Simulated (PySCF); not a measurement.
Several structures and their simulated spectra, in scrambled order.

A. 1-methyl-1,4-cyclohexadiene
B. `O=COC1=CC1=C`
C. `FC(=C(F)F)[Si@H](F)[SiH2]P`

Spectrum 1. $^{1}$H NMR (400 MHz, computed): δ 5.79 (m, 1H), 4.62 (m, 1H), 4.07 (m, 1H), 1.31 (m, 2H). $^{13}$C{$^{1}$H} NMR (computed): δ 174.4 (C), 141.1 (C).

Spectrum 2. $^{1}$H NMR (400 MHz, computed): δ 5.99 (m, 1H), 5.99 (m, 1H), 5.75 (t of sext of d, J = 4.1, 2.0, 1.1 Hz, 1H), 2.90 (m, 2H), 2.68 (m, 2H), 1.75 (sext, J = 1.7 Hz, 3H). $^{13}$C{$^{1}$H} NMR (computed): δ 137.7 (C), 131.2 (CH), 131.2 (CH), 125.9 (CH), 34.5 (CH2), 31.8 (CH2), 27.1 (CH3).

Spectrum 3. $^{1}$H NMR (400 MHz, computed): δ 8.22 (s, 1H), 6.75 (dd, J = 2.9, 1.6 Hz, 1H), 3.98 (dd, J = 4.1, 1.6 Hz, 1H), 3.88 (dd, J = 4.1, 2.9 Hz, 1H). $^{13}$C{$^{1}$H} NMR (computed): δ 161.5 (CH), 152.5 (C), 122.2 (C), 115.6 (CH), 62.6 (CH2).

No solvent, equivalent nuclei averaged, single conformer, relativity neglected. J: B3LYP/pcJ-1 (spin–dipole term left out of most H,H and C,H couplings); shielding tensors at PBE0/pcSseg-1 (GIAO); coordinates at the GFN2-xTB level; PySCF 2.14.

δ = σ(ref) − σ, references computed at the same level: $^{1}$H, $^{13}$C vs TMS. Multiplet labels drop J under 1 Hz and among equivalent protons, and merge close values. Unscaled 3J(H,H) run several per cent high. Splittings of carbon signals by F and P are missing where no couplings were computed. Where no couplings were computed, multiplicities follow the n + 1 count of equivalent neighbours, and m marks all less simple cases (inequivalent or close neighbours, rings, F or P nearby). Shifts are as computed. Against solution values, carbons near 30 ppm lie about +3 ppm off and those near 130 ppm about +5 ppm. Of 1211 compounds with measured shifts, 218 miss one by over three times the rms of a fit or turn the order of signals round; such compounds aren't used in these exercises.

Task: Which spectrum belongs to which compound?

Result: 1–C, 2–A, 3–B.

- Spectrum 1 (C): 2 $^{13}$C signals; δC 141.1 is a fully substituted alkene carbon; δC 174.4 is a fully substituted alkene carbon.
- Spectrum 2 (A): 7 $^{13}$C signals; δC 137.7 is a fully substituted alkene carbon; δC 131.2 is an alkene CH.
- Spectrum 3 (B): 5 $^{13}$C signals; δC 161.5 is an ester carbonyl carbon; δC 152.5 is an alkene carbon bearing oxygen.

Wall times with 11 to 17 atoms in the input: PBE0/pcSseg-1 NMR shielding (3 runs), 13 to 57 s each; B3LYP/pcJ-1 indirect spin-spin coupling (2 runs), 29 to 94 s each. They ran on one thread of Intel Xeon Platinum 8259CL (where recorded). Each time covers all that its run computed. Some hosts were shared with other jobs, which can slow a run.
